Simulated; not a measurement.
All-electron atom: I XLI in [Ne] 3s2 3p1. All-electron calculation, scalar-relativistic Kohn-Sham, LDA (Slater exchange, Perdew-Wang correlation), spin-polarised, spherical densities, finite nucleus; open shells are filled with parallel spins first (spin-orbit coupling, left out, can overturn this in heavy ions); Fermi nuclear charge, rms radius 4.75 fm. Program: a radial shooting solver on a logarithmic mesh with Libxc functionals.

Normalised radial functions P(r) = r R(r), r in bohr:

r	3p up
0.001463	0.0065
0.001831	0.0097
0.002272	0.0141
0.00282	0.0206
0.0035	0.0301
0.004343	0.0439
0.00539	0.0638
0.006744	0.0935
0.00837	0.1345
0.01039	0.1918
0.01289	0.2702
0.016	0.3751
0.01986	0.5104
0.02484	0.6836
0.03083	0.8756
0.03827	1.0725
0.0475	1.2370
0.05895	1.3102
0.07316	1.2170
0.09153	0.8679
0.1136	0.2565
0.141	-0.5626
0.175	-1.4069
0.2172	-2.0076
0.2717	-2.1279
0.3372	-1.7340
0.4185	-1.0773
0.5194	-0.4902
0.6446	-0.1540
0.8	-0.0309

3p up: eigenvalue -2838.5 eV, 1 radial node at r = 0.122 bohr, <r> = 0.270 bohr, 90 % of the charge inside 0.399 bohr.

The calculation behind this took 0.12 s (wall time) on one thread (processor not recorded).
